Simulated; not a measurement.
Wavefunction ladder for CH₇BOSi₂

Z-matrix (Å, degrees):
```
Si
O 1 1.667
H 1 1.480 2 107.4
H 1 1.486 2 108.6 3 120.4
H 1 1.482 2 108.6 3 -119.4
C 2 1.335 1 127.1 3 -131.2
B 6 1.480 2 124.2 1 -176.8
H 6 1.096 2 113.0 1 3.3
Si 7 1.873 6 104.6 2 179.0
H 7 1.191 6 126.0 2 -0.0
H 9 1.489 7 130.8 6 -178.6
H 9 1.489 7 120.9 6 0.8
```

The species carries charge 0 and has multiplicity 1. The bonds changed during the relaxation, so this is another structure than the one it started from. All single points use the PBE0-D4/def2-TZVP geometry. It is one conformer, not always the lowest. Frozen core, restricted reference, the Gaussian-basis code of the program. CBS rows extrapolate triple and quadruple zeta; past MP2 they add the triple-zeta difference.

| basis | HF (Eh) | MP2 corr. | CCSD corr. | (T) | CCSD(T) total |
| --- | --- | --- | --- | --- | --- |
| def2-TZVPP | -719.37283 | -0.75351 | -0.80443 | -0.03701 | -720.21427 |
| def2-QZVPP | -719.39765 | -0.80613 | – | – | – |
| CBS(def2) | -719.40107 | -0.84511 | -0.89603 | as TZ | -720.33411 |

Wall-clock times of runs on this molecule (12 atoms): PBE0-D4/def2-TZVPP single point, 3.4 s; MP2/def2-QZVPP single point, 30 s; PBE0-D4/def2-TZVP relaxation, 2.4 min; CCSD(T)/def2-TZVPP single point, 2.9 min. They ran on 4 threads of Arm Neoverse V2. The hosts were shared with other jobs. The program was a development build.
